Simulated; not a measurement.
CH$_{5}$B$_{2}$NO (`B/C=N\BO`), relaxed with RKS PBE-D4/def2-SVP from a rough embedded geometry. The force threshold is 0.03 eV/Å; the program also tests the step.

The species carries charge 0 and has multiplicity 1.

Start:

```xyz
10

B    -0.528    0.369    1.745
C     0.669   -0.330    1.035
N     0.777   -0.564   -0.248
B    -0.096   -0.240   -1.329
O     0.151   -0.586   -2.730
H    -1.449    0.844    1.078
H    -0.521    0.575    2.885
H     1.502   -0.670    1.701
H    -1.162    0.386   -1.088
H     0.657    0.215   -3.050
```

**Question.** By how much does the energy fall, and how many steps does the optimiser take? (Best estimate.)

**Answer.** The program gave: 42.22 kcal/mol, in 34 steps, 1 of them rejected.

**Question.** Which bonds change most? (Estimate.)

**Answer.** Computed: B4–O5 from 1.464 to 1.370 Å; B1–H7 from 1.159 to 1.215 Å; B4–H9 from 1.259 to 1.221 Å; C2–N3 from 1.308 to 1.271 Å.

**Question.** Give the relaxed structure. (Best estimate.)

**Answer.** The calculation gave: 
```xyz
10

B    -0.617    0.080    1.379
C     0.926    0.067    1.334
N     0.808    0.020    0.069
B     0.137    0.113   -1.177
O    -0.078   -1.019   -1.919
H    -1.174    1.163    1.362
H    -1.230   -0.969    1.405
H     1.895    0.117    1.872
H    -0.151    1.234   -1.565
H    -0.517   -0.806   -2.760
```
